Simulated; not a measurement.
`[CH3][GeH]([F])[N]=C=O`, relaxed with RKS PBE0-D4/def2-TZVP from a PBE-D4/def2-SVP geometry. The force threshold is 0.005 eV/Å; the program also tests the step.

Total charge 0; spin multiplicity 1.

Start:

```xyz
10

C     0.687   -0.139   -1.452
Ge   -0.436    0.733   -0.131
F    -2.102    0.242   -0.416
N     0.001    0.115    1.541
C    -0.165   -0.749    2.383
O    -0.273   -1.548    3.246
H     1.751    0.087   -1.245
H     0.530   -1.233   -1.397
H     0.429    0.217   -2.468
H    -0.422    2.274   -0.061
```

Task: By how much does the energy fall, and how many steps does the optimiser take? (Estimate.)

Result: Computed: 1.61 kcal/mol, in 38 steps, 4 of them rejected.

Task: Which bonds change most? (Best estimate.)

Result: The calculation gave: Ge2–F3 from 1.760 to 1.738 Å; C1–Ge2 from 1.941 to 1.922 Å; C5–O6 from 1.181 to 1.163 Å; C1–H9 from 1.107 to 1.090 Å.

Task: Give the relaxed structure. (An estimate is asked.)

Result: Computed: 
```xyz
10

C     0.704   -0.063   -1.576
Ge   -0.363    0.546   -0.098
F    -2.006    0.046   -0.367
N     0.181   -0.327    1.409
C    -0.244   -0.668    2.480
O    -0.584   -1.031    3.532
H     1.754    0.174   -1.398
H     0.594   -1.143   -1.673
H     0.378    0.417   -2.499
H    -0.414    2.050    0.190
```

Wall-clock times of runs on this molecule (10 atoms): PBE0-D4/def2-SVP single point, 1.4 s; PBE0-D4/def2-TZVP relaxation, 2.7 min; PBE0-D4/def2-TZVP vibrational analysis, 3.3 min. They ran on 4 threads of Arm Neoverse V2. The hosts were shared with other jobs. The program was a development build.
